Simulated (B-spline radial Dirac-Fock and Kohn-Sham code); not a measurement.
**Form factor and incoherent scattering function of Ne⁵⁺**

System: the Ne⁵⁺ ion, configuration [He] 2s2 2p1.

Method: configuration-average Dirac-Fock orbitals. Computed with an atomic code on a B-spline grid. f₀ is the Fourier transform of the spherical electron density, S the Waller-Hartree incoherent function, and s = sin θ/λ. The electron scattering factor follows from the Mott-Bethe formula f_e = 0.023934 Å⁻¹·(Z − f₀)/s².

| s (Å⁻¹) | f₀ | S | f_e (Å) |
| --- | --- | --- | --- |
| 0 | 5.000 | 0.000 | – |
| 0.05 | 4.966 | 0.057 | 48.197 |
| 0.07 | 4.933 | 0.110 | 24.749 |
| 0.08 | 4.913 | 0.143 | 19.024 |
| 0.1 | 4.865 | 0.220 | 12.290 |
| 0.13 | 4.775 | 0.363 | 7.399 |
| 0.16 | 4.666 | 0.532 | 4.987 |
| 0.2 | 4.495 | 0.788 | 3.294 |
| 0.25 | 4.248 | 1.137 | 2.203 |
| 0.31 | 3.923 | 1.562 | 1.514 |
| 0.38 | 3.529 | 2.020 | 1.072 |
| 0.48 | 2.997 | 2.548 | 0.727 |
| 0.6 | 2.467 | 2.979 | 0.501 |
| 0.74 | 2.027 | 3.286 | 0.348 |
| 0.92 | 1.689 | 3.539 | 0.235 |
| 1.15 | 1.461 | 3.794 | 0.155 |
| 1.43 | 1.286 | 4.070 | 0.102 |
| 1.79 | 1.080 | 4.370 | 0.067 |
| 2.23 | 0.839 | 4.633 | 0.044 |
| 2.78 | 0.589 | 4.823 | 0.029 |
| 3.46 | 0.374 | 4.929 | 0.019 |
| 4.31 | 0.216 | 4.976 | 0.013 |
| 5.37 | 0.115 | 4.993 | 0.008 |

f₀ starts at the number of electrons, 5, and has fallen to half at s ≈ 0.59 Å⁻¹. The sum of ⟨r²⟩ over the electrons is 1.874 bohr². For an ion f_e diverges as s goes to zero, because of the net charge.
